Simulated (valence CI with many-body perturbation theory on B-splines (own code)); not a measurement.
**Fm XCV: electric-dipole lines**

Level of theory: configuration interaction combined with many-body perturbation theory (CI+MBPT): four valence electrons over a frozen Dirac-Fock core [He], radial functions for each j: 11 s, 11 p, 10 d, 8 f, 5 g, 2 h, with the one-electron correlation potential Σ1, the two-electron term Σ2, the three-electron term Σ3, Breit, model QED; selected CI, second order for the rest, scaled by the run's own slope (own B-spline code, finite nucleus).

The last digits are not significant, and no measured levels were compared; by estimate large intervals hold to a few tenths of a per cent, small ones and those within an open d or f shell to about a per cent. Among the levels kept, up to 1000 cm⁻¹ of a level comes from second order outside the variational space, and about a tenth of that is noise between levels of different J, which matters for small intervals.

Lines 151 to 200 of 583 in falling wavelength, among levels below 32537 eV, chosen from the strongest by gf and those to the six lowest levels. Wavelengths and rates use the calculated energies. Electric multipoles are in the length gauge with retardation, E1 and E2 with the static RPA response of the core. Weak lines are less certain than strong ones. Lines between different terms over intervals too small for the method are left out, as are lines whose strength nearly cancels. The highest levels of a list are the least certain.

Levels are named by their leading jj configuration (3d3/2^4 stands for four electrons in 3d with j = 3/2), which in mixed levels can hold well under half, so a name can repeat and another be missing. Letters in brackets count levels of one name in rising energy.

| λ vac (nm) | Upper | Lower | A (s⁻¹) | S (a.u.) with core polarisation | S without |
| --- | --- | --- | --- | --- | --- |
| 0.6286 | (2s^2 2p1/2 3p3/2) J=2 | (2s^2 2p1/2 3s) J=1 | 3.77e+13 | 2.31e-02 | 2.31e-02 |
| 0.6281 | (2s 2p1/2 2p3/2 3p3/2) J=1 [a] | (2s 2p1/2 2p3/2 3s) J=2 [a] | 6.77e+12 | 2.49e-03 | 2.49e-03 |
| 0.6280 | (2s^2 2p3/2 3d5/2) J=2 | (2s 2p1/2 2p3/2 3s) J=1 [b] | 1.01e+13 | 6.15e-03 | 6.15e-03 |
| 0.6280 | (2s 2p1/2 2p3/2 3p3/2) J=0 [a] | (2s 2p1/2 2p3/2 3s) J=1 [a] | 3.17e+13 | 3.88e-03 | 3.88e-03 |
| 0.6279 | (2s^2 2p1/2 3p3/2) J=1 | (2s^2 2p1/2 3s) J=1 | 1.29e+13 | 4.73e-03 | 4.73e-03 |
| 0.6273 | (2s 2p1/2 2p3/2 3p3/2) J=2 [d] | (2s 2p1/2 2p3/2 3s) J=2 [c] | 6.84e+12 | 4.16e-03 | 4.16e-03 |
| 0.6272 | (2s 2p1/2 2p3/2 3p3/2) J=2 [b] | (2s 2p1/2 2p3/2 3s) J=1 [a] | 2.49e+12 | 1.52e-03 | 1.52e-03 |
| 0.6270 | (2s^2 2p1/2 3p3/2) J=1 | (2s^2 2p1/2 3s) J=0 | 2.56e+13 | 9.34e-03 | 9.34e-03 |
| 0.6270 | (2s 2p1/2 2p3/2 3p3/2) J=1 [d] | (2s 2p1/2 2p3/2 3s) J=2 [c] | 3.24e+12 | 1.18e-03 | 1.18e-03 |
| 0.6260 | (2p1/2^2 2p3/2 3p3/2) J=2 | (2p1/2^2 2p3/2 3s) J=2 | 1.41e+13 | 8.53e-03 | 8.54e-03 |
| 0.6253 | (2s 2p1/2 2p3/2 3d3/2) J=2 [b] | (2s 2p1/2 2p3/2 3p1/2) J=2 [a] | 2.36e+12 | 1.43e-03 | 1.43e-03 |
| 0.6253 | (2s 2p1/2 2p3/2 3p3/2) J=0 [b] | (2s 2p1/2 2p3/2 3s) J=1 [b] | 2.99e+13 | 3.61e-03 | 3.61e-03 |
| 0.6251 | (2s 2p1/2 2p3/2 3p3/2) J=2 [b] | (2s 2p1/2 2p3/2 3s) J=3 | 7.32e+12 | 4.41e-03 | 4.41e-03 |
| 0.6249 | (2s 2p1/2 2p3/2 3d5/2) J=3 [c] | (2p1/2^2 2p3/2 3s) J=2 | 3.65e+12 | 3.08e-03 | 3.08e-03 |
| 0.6243 | (2s 2p1/2 2p3/2 3p3/2) J=1 [c] | (2s 2p1/2 2p3/2 3s) J=0 | 2.12e+13 | 7.64e-03 | 7.64e-03 |
| 0.6237 | (2s^2 2p3/2 3p3/2) J=2 | (2s^2 2p3/2 3s) J=1 | 1.97e+13 | 1.18e-02 | 1.18e-02 |
| 0.6233 | (2s 2p1/2^2 3p3/2) J=1 | (2s 2p1/2^2 3s) J=1 | 1.32e+13 | 4.73e-03 | 4.73e-03 |
| 0.6219 | (2s 2p1/2 2p3/2 3p3/2) J=2 [d] | (2s 2p1/2 2p3/2 3s) J=1 [b] | 1.18e+13 | 6.99e-03 | 6.99e-03 |
| 0.6216 | (2s 2p1/2 2p3/2 3p3/2) J=1 [d] | (2s 2p1/2 2p3/2 3s) J=1 [b] | 2.55e+13 | 9.08e-03 | 9.08e-03 |
| 0.6216 | (2s 2p1/2 2p3/2 3p3/2) J=2 [a] | (2s 2p1/2 2p3/2 3s) J=2 [a] | 1.30e+13 | 7.71e-03 | 7.71e-03 |
| 0.6213 | (2s 2p1/2 2p3/2 3d5/2) J=2 [d] | (2p1/2^2 2p3/2 3s) J=1 | 3.77e+12 | 2.23e-03 | 2.23e-03 |
| 0.6204 | (2s 2p1/2 2p3/2 3d3/2) J=1 [b] | (2s 2p1/2 2p3/2 3p1/2) J=2 [a] | 5.34e+12 | 1.89e-03 | 1.89e-03 |
| 0.6199 | (2s 2p1/2 2p3/2 3p3/2) J=3 [b] | (2s 2p1/2 2p3/2 3s) J=3 | 2.12e+13 | 1.74e-02 | 1.74e-02 |
| 0.6193 | (2s^2 2p3/2 3p3/2) J=2 | (2s^2 2p3/2 3s) J=2 | 1.97e+13 | 1.15e-02 | 1.15e-02 |
| 0.6168 | (2s 2p1/2 2p3/2 3d5/2) J=2 [d] | (2p1/2^2 2p3/2 3s) J=2 | 3.77e+12 | 2.19e-03 | 2.19e-03 |
| 0.6144 | (2p1/2^2 2p3/2 3p3/2) J=0 | (2p1/2^2 2p3/2 3s) J=1 | 3.93e+13 | 4.49e-03 | 4.49e-03 |
| 0.6133 | (2s^2 2p1/2 3d5/2) J=2 | (2s 2p1/2^2 3s) J=1 | 4.05e+12 | 2.31e-03 | 2.31e-03 |
| 0.6129 | (2s 2p1/2 2p3/2 3p3/2) J=2 [b] | (2s 2p1/2 2p3/2 3s) J=2 [a] | 6.23e+12 | 3.54e-03 | 3.54e-03 |
| 0.6104 | (2s^2 2p3/2 3p3/2) J=0 | (2s^2 2p3/2 3s) J=1 | 4.19e+13 | 4.70e-03 | 4.70e-03 |
| 0.6061 | (2s 2p1/2 2p3/2 3p3/2) J=3 [c] | (2s 2p1/2 2p3/2 3s) J=2 [b] | 4.42e+12 | 3.40e-03 | 3.40e-03 |
| 0.5945 | (2s 2p1/2 2p3/2 3p3/2) J=1 [d] | (2s 2p1/2 2p3/2 3s) J=2 [b] | 5.32e+12 | 1.65e-03 | 1.66e-03 |
| 0.5941 | (2s 2p1/2 2p3/2 3p3/2) J=2 [c] | (2s 2p1/2 2p3/2 3s) J=1 [a] | 2.33e+12 | 1.21e-03 | 1.21e-03 |
| 0.2263 | (2s 2p1/2^2 4s) J=1 | (2s^2 2p1/2 3d5/2) J=2 | 2.53e+13 | 4.33e-04 | 4.33e-04 |
| 0.2260 | (2s 2p1/2^2 4p1/2) J=1 | (2s 2p1/2^2 3d3/2) J=2 | 9.24e+13 | 1.58e-03 | 1.58e-03 |
| 0.2259 | (2s 2p1/2^2 4p1/2) J=0 | (2s 2p1/2^2 3d3/2) J=1 | 1.13e+14 | 6.44e-04 | 6.44e-04 |
| 0.2258 | (2s^2 2p1/2 4p1/2) J=0 | (2s^2 2p1/2 3d3/2) J=1 | 1.10e+14 | 6.26e-04 | 6.26e-04 |
| 0.2257 | (2s^2 2p1/2 4p1/2) J=1 | (2s^2 2p1/2 3d3/2) J=2 | 9.47e+13 | 1.61e-03 | 1.61e-03 |
| 0.2249 | (2s 2p1/2^2 4s) J=1 | (2s 2p1/2^2 3p3/2) J=1 | 5.14e+13 | 8.67e-04 | 8.67e-04 |
| 0.2246 | (2s^2 2p3/2^2) J=2 | (2s 2p1/2^2 2p3/2) J=1 | 1.01e+12 | 2.81e-05 | 2.81e-05 |
| 0.2243 | (2s^2 2p1/2 4s) J=0 | (2s^2 2p1/2 3p3/2) J=1 | 3.11e+14 | 1.73e-03 | 1.73e-03 |
| 0.2242 | (2s 2p1/2^2 4s) J=1 | (2s 2p1/2^2 3p3/2) J=2 | 2.29e+14 | 3.83e-03 | 3.83e-03 |
| 0.2242 | (2s^2 2p1/2 4s) J=1 | (2s^2 2p1/2 3p3/2) J=1 | 5.15e+13 | 8.60e-04 | 8.60e-04 |
| 0.2242 | (2s 2p1/2^2 4s) J=0 | (2s 2p1/2^2 3p3/2) J=1 | 3.11e+14 | 1.73e-03 | 1.73e-03 |
| 0.2241 | (2s^2 2p1/2 4s) J=1 | (2s^2 2p1/2 3p3/2) J=2 | 2.60e+14 | 4.34e-03 | 4.34e-03 |
| 0.2206 | (2s^2 2p3/2^2) J=0 | (2s 2p1/2^2 2p3/2) J=1 | 2.17e+12 | 1.15e-05 | 1.15e-05 |
| 0.2192 | (2s^2 2p3/2^2) J=2 | (2s 2p1/2^2 2p3/2) J=2 | 1.07e+12 | 2.79e-05 | 2.80e-05 |
| 0.2134 | (2s 2p1/2^2 4p3/2) J=1 | (2s 2p1/2^2 3d5/2) J=2 | 4.68e+13 | 6.73e-04 | 6.73e-04 |
| 0.2131 | (2s^2 2p1/2 4p3/2) J=1 | (2s^2 2p1/2 3d5/2) J=2 | 4.46e+13 | 6.39e-04 | 6.39e-04 |
| 0.2129 | (2s^2 2p1/2 4p3/2) J=2 | (2s^2 2p1/2 3d5/2) J=3 | 4.40e+13 | 1.05e-03 | 1.05e-03 |
| 0.2127 | (2s 2p1/2^2 4p3/2) J=2 | (2s 2p1/2^2 3d5/2) J=3 | 4.17e+13 | 9.90e-04 | 9.90e-04 |

The calculation behind this took 94 s (wall time) on one thread of AMD EPYC 7R43 (Zen 3). The host was shared with other jobs.
